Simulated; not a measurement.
The numbers below are computed, except where a source is named.
Valence configurations of the polonium ion Po2+. Level of theory: Dirac Kohn-Sham, PBEsol, spin-unpolarised, spherical densities, finite nucleus; open shells fill j = l - 1/2 first; Fermi nuclear charge, rms radius 5.5628 fm (a radial shooting solver on a logarithmic mesh with Libxc functionals). Energies are relative to [Hg] 6p2; eigenvalues in eV.

valence                     E (eV)  e(4f5/2)  e(4f7/2)  e(5d3/2)  e(5d5/2)  e(6p1/2)
[Hg] 6p2                     0.000   -193.21   -187.23   -52.392   -48.928   -22.974
[Xe] 4f14 5d10 6s1.5 6p2.5   6.765   -194.24   -188.26   -53.335   -49.859   -23.506
[Xe] 4f14 5d10 6s1 6p3      13.606   -195.25   -189.27   -54.261   -50.773   -24.023
[Xe] 4f14 5d9.5 6s2 6p2.5   14.998   -196.68   -190.70   -55.017   -51.483   -23.997
[Xe] 4f14 5d9 6s2 6p3       30.853   -200.16   -194.18   -57.619   -54.014   -24.990
[Xe] 4f14 5d8 6s2 6p4       65.142   -207.14   -201.15   -62.761   -59.015   -26.902
[Xe] 4f13.5 5d10 6s2 6p2.5  86.152   -203.97   -197.91   -56.128   -52.495   -24.109
[Xe] 4f14 5d8 6p6           96.244   -210.92   -204.92   -66.118   -62.324   -28.687
[Xe] 4f13 5d10 6s2 6p3      177.22   -214.87   -208.73   -59.907   -56.104   -25.225
[Xe] 4f13 5d8 6s2 6p5       253.30   -229.11   -222.96   -70.368   -66.281   -29.023

NIST lists [Hg] 6p2 as the ground configuration; this level of theory agrees among the configurations tried. The energies are those of spherical spin-averaged densities, not of single terms.

Cost: 10 timed runs behind this took 0.16 to 0.18 s of wall time each (median 0.18 s), on one thread (processor not recorded).
